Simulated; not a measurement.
Ideal-gas functions of `O[BH][AlH][F]` at 500 K and 1 bar, from a frequency run at PBE0-D4/def2-TZVP.

Molar mass 75.81 g/mol, point group C1 (symmetry number 1), electronic degeneracy 1, moments of inertia 28.785, 200.312, 211.377 u Å². Harmonic wavenumbers (cm⁻¹, unscaled): 31, 159, 190, 430, 542, 568, 670, 821, 882, 991, 1187, 1337, 1915, 2508, 3831.

Use S(trans) = R[1.5 ln M + 2.5 ln T − 1.1517]; rotational temperatures θ = 24.2544 K / I; S(rot) = R[ln(√π/σ · √(T³/θAθBθC)) + 1.5]; for each mode x = 1.438777 ν̃/T, S = R[x/(eˣ − 1) − ln(1 − e⁻ˣ)] and H = RT x/(eˣ − 1); 1 cm⁻¹ = 0.0119627 kJ/mol; R = 8.31446 J/(mol·K).

Q: By hand: the entropy, in J/(mol·K).

A: Translation 173.6. Rotation: θ = 0.8426, 0.1211, 0.1147 K, giving 113.2. Vibration, mode by mode: 28.41, 14.89, 13.44, 7.05, 5.41, 5.10, 4.04, 2.86, 2.50, 1.95, 1.24, 0.88, 0.22, 0.05, 0.00, in all 88.0. Electronic 0.0. Sum 374.8 J/(mol·K).

Q: By hand: H − E and G − E in kJ/mol, counted from the electronic energy.

A: Zero-point energy ½ × 16062 × 0.0119627 = 96.1; thermal vibration 20.8; translation, rotation and pV give 4 RT = 16.6. H − E = 133.5 kJ/mol, and G − E = 133.5 − 500 × 374.8/1000 = -53.9 kJ/mol.

Vibration gives 23 % of the entropy, 28.4 J/(mol·K) of it from the mode under 150 cm⁻¹: soft modes count most, and the harmonic formula is weakest for them. The sum counts one conformer and one mirror image; others add a mixing term.

Wall times of runs on this molecule (7 atoms): PBE0-D4/def2-TZVP vibrational analysis, 65 s; PBE0-D4/def2-TZVP relaxation, 2 min. They ran on 2 threads of Arm Neoverse V1. The hosts were shared, and the program was a development build.
